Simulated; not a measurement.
## Energy profile

The step: C₂H₈AlN ([CH3][NH][AlH][CH3]) → CH₄AlN ([CH3][N][AlH]) + CH₄; bonds formed: C2–H5; bonds broken: Al1–C2, N3–H5 (atoms numbered as in the saddle structure below).

Al1  (0.559, 0.223, 1.139)
C2  (1.425, 1.108, -0.648)
N3  (-0.646, -0.490, 0.211)
C4  (-1.809, -1.287, 0.039)
H5  (0.379, 0.359, -0.597)
H6  (1.425, 0.647, 2.392)
H7  (2.418, 0.679, -0.478)
H8  (1.390, 2.130, -0.258)
H9  (1.312, 1.191, -1.732)
H10  (-2.632, -0.712, -0.409)
H11  (-2.199, -1.711, 0.975)
H12  (-1.622, -2.136, -0.634)
(Å)

Electronic energies by CCSD(T) at an estimated basis limit (MP2 extrapolated from triple and quadruple zeta, plus CCSD(T) − MP2 in triple zeta), on PBE0-D4/def2-TZVP structures; C$_{2}$H$_{8}$AlN, singlet; no counterpoise correction. Program: an electronic-structure code. Basis: def2-TZVPP and def2-QZVPP. Cores are frozen in the correlated methods. Extrapolation: Hartree–Fock as exp(−7.88 √X), correlation as X^−2.97.

Q: Give the profile in eV, counted from the start structure. (Judge from chemistry; the value comes from the calculation.)

A: By the calculation:
```tsv
point	eV
start structure	0.000
saddle	3.185
end structure	2.491
separated: CH$_{4}$AlN (linked as [CH3][N][AlH]; Al1, N3, C4, H6, H10, H11, H12; singlet) + CH$_{4}$ (C2, H5, H7, H8, H9; singlet)	2.531
```

T1 diagnostic: at most 0.022.

For scale, one of the runs: CCSD(T)/def2-TZVPP, 247 basis functions (an equivalent command: `dft run in.yaml --threads 4`). The run took 75 s on 4 CPU threads (shared host), with 5 GiB of host memory at its peak.
